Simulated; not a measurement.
Cm+, configuration [Xe] 4f14 5d10 5f7 6s1.5 6p6 7s2 6d0.5 (fractional occupations, a model configuration).

All-electron calculation, scalar-relativistic Kohn-Sham, XLYP, spin-polarised, spherical densities, finite nucleus; open shells are filled with parallel spins first (spin-orbit coupling, left out, can overturn this in heavy ions); Fermi nuclear charge, rms radius 5.8153 fm. Program: a radial shooting solver on a logarithmic mesh with Libxc functionals.

Energy parts (eV):
| part | energy |
|---|---|
| total | -849025.11 |
| kinetic | 1015979.99 |
| electron-nucleus | -2163938.36 |
| Hartree | 312875.42 |
| exchange-correlation | -13942.16 |

Orbitals (lengths in bohr, moments of r in powers of bohr; <r^-3> diverges for s and p1/2; r(90%) holds 90 % of the orbital's charge):
[
 {"orbital": "1s up", "occ.": "1", "eigenvalue (eV)": "-128729.3", "r(90%)": "0.0238", "<r^-3>": "-", "<r^4>": "1.557e-07"},
 {"orbital": "1s down", "occ.": "1", "eigenvalue (eV)": "-128729.2", "r(90%)": "0.0238", "<r^-3>": "-", "<r^4>": "1.557e-07"},
 {"orbital": "2s up", "occ.": "1", "eigenvalue (eV)": "-24482.56", "r(90%)": "0.0841", "<r^-3>": "-", "<r^4>": "0.00002086"},
 {"orbital": "2s down", "occ.": "1", "eigenvalue (eV)": "-24482.51", "r(90%)": "0.0841", "<r^-3>": "-", "<r^4>": "0.00002086"},
 {"orbital": "2p up", "occ.": "3", "eigenvalue (eV)": "-20038.22", "r(90%)": "0.0830", "<r^-3>": "57060", "<r^4>": "0.00001984"},
 {"orbital": "2p down", "occ.": "3", "eigenvalue (eV)": "-20038.17", "r(90%)": "0.0830", "<r^-3>": "57060", "<r^4>": "0.00001984"},
 {"orbital": "3s up", "occ.": "1", "eigenvalue (eV)": "-6276.359", "r(90%)": "0.204", "<r^-3>": "-", "<r^4>": "0.0007339"},
 {"orbital": "3s down", "occ.": "1", "eigenvalue (eV)": "-6275.486", "r(90%)": "0.204", "<r^-3>": "-", "<r^4>": "0.0007338"},
 {"orbital": "3p up", "occ.": "3", "eigenvalue (eV)": "-5054.662", "r(90%)": "0.215", "<r^-3>": "14070", "<r^4>": "0.0009042"},
 {"orbital": "3p down", "occ.": "3", "eigenvalue (eV)": "-5053.744", "r(90%)": "0.215", "<r^-3>": "14080", "<r^4>": "0.0009041"},
 {"orbital": "3d up", "occ.": "5", "eigenvalue (eV)": "-4060.209", "r(90%)": "0.203", "<r^-3>": "1502", "<r^4>": "0.0007023"},
 {"orbital": "3d down", "occ.": "5", "eigenvalue (eV)": "-4059.481", "r(90%)": "0.203", "<r^-3>": "1502", "<r^4>": "0.0007021"},
 {"orbital": "4s up", "occ.": "1", "eigenvalue (eV)": "-1648.306", "r(90%)": "0.427", "<r^-3>": "-", "<r^4>": "0.01450"},
 {"orbital": "4s down", "occ.": "1", "eigenvalue (eV)": "-1647.716", "r(90%)": "0.427", "<r^-3>": "-", "<r^4>": "0.01450"},
 {"orbital": "4p up", "occ.": "3", "eigenvalue (eV)": "-1249.709", "r(90%)": "0.467", "<r^-3>": "3786", "<r^4>": "0.02057"},
 {"orbital": "4p down", "occ.": "3", "eigenvalue (eV)": "-1249.210", "r(90%)": "0.467", "<r^-3>": "3784", "<r^4>": "0.02055"},
 {"orbital": "4d up", "occ.": "5", "eigenvalue (eV)": "-871.6235", "r(90%)": "0.495", "<r^-3>": "371.5", "<r^4>": "0.02551"},
 {"orbital": "4d down", "occ.": "5", "eigenvalue (eV)": "-871.0690", "r(90%)": "0.495", "<r^-3>": "371.4", "<r^4>": "0.02547"},
 {"orbital": "4f up", "occ.": "7", "eigenvalue (eV)": "-479.8128", "r(90%)": "0.505", "<r^-3>": "84.55", "<r^4>": "0.02744"},
 {"orbital": "4f down", "occ.": "7", "eigenvalue (eV)": "-478.9523", "r(90%)": "0.504", "<r^-3>": "84.54", "<r^4>": "0.02732"},
 {"orbital": "5s up", "occ.": "1", "eigenvalue (eV)": "-383.9014", "r(90%)": "0.865", "<r^-3>": "-", "<r^4>": "0.2480"},
 {"orbital": "5s down", "occ.": "1", "eigenvalue (eV)": "-381.1356", "r(90%)": "0.863", "<r^-3>": "-", "<r^4>": "0.2453"},
 {"orbital": "5p up", "occ.": "3", "eigenvalue (eV)": "-258.2664", "r(90%)": "0.985", "<r^-3>": "937.3", "<r^4>": "0.4136"},
 {"orbital": "5p down", "occ.": "3", "eigenvalue (eV)": "-254.7057", "r(90%)": "0.981", "<r^-3>": "947.4", "<r^4>": "0.4083"},
 {"orbital": "5d up", "occ.": "5", "eigenvalue (eV)": "-132.1167", "r(90%)": "1.17", "<r^-3>": "76.32", "<r^4>": "0.8132"},
 {"orbital": "5d down", "occ.": "5", "eigenvalue (eV)": "-127.8450", "r(90%)": "1.17", "<r^-3>": "77.34", "<r^4>": "0.8059"},
 {"orbital": "6s up", "occ.": "1", "eigenvalue (eV)": "-66.7405", "r(90%)": "1.89", "<r^-3>": "-", "<r^4>": "5.614"},
 {"orbital": "6s down", "occ.": "0.5", "eigenvalue (eV)": "-62.5617", "r(90%)": "1.92", "<r^-3>": "-", "<r^4>": "5.931"},
 {"orbital": "6p up", "occ.": "3", "eigenvalue (eV)": "-35.9631", "r(90%)": "2.37", "<r^-3>": "157.0", "<r^4>": "13.74"},
 {"orbital": "6p down", "occ.": "3", "eigenvalue (eV)": "-32.8572", "r(90%)": "2.44", "<r^-3>": "146.2", "<r^4>": "15.35"},
 {"orbital": "5f up", "occ.": "7", "eigenvalue (eV)": "-17.6960", "r(90%)": "1.88", "<r^-3>": "8.815", "<r^4>": "5.973"},
 {"orbital": "5f down", "occ.": "0", "eigenvalue (eV)": "-13.3907", "r(90%)": "1.99", "<r^-3>": "8.534", "<r^4>": "7.911"},
 {"orbital": "7s up", "occ.": "1", "eigenvalue (eV)": "-11.0170", "r(90%)": "4.88", "<r^-3>": "-", "<r^4>": "244.5"},
 {"orbital": "7s down", "occ.": "1", "eigenvalue (eV)": "-10.4012", "r(90%)": "5.04", "<r^-3>": "-", "<r^4>": "278.1"},
 {"orbital": "6d up", "occ.": "0.5", "eigenvalue (eV)": "-9.7156", "r(90%)": "3.97", "<r^-3>": "6.125", "<r^4>": "107.4"},
 {"orbital": "6d down", "occ.": "0", "eigenvalue (eV)": "-8.4638", "r(90%)": "4.29", "<r^-3>": "4.974", "<r^4>": "145.6"}
]

The highest occupied level is 6d up at -9.716 eV. The configuration is held as typed, so some empty levels lie below it. The density falls to 0.001 e/bohr^3 at r = 4.82 bohr. Summed over all electrons, <r^2> = 79.92 bohr^2, which gives a Langevin (diamagnetic) susceptibility term of -63.3 x 10^-6 cm^3/mol.

Run time: the run behind this needed 0.49 s of wall time on one thread (processor not recorded).
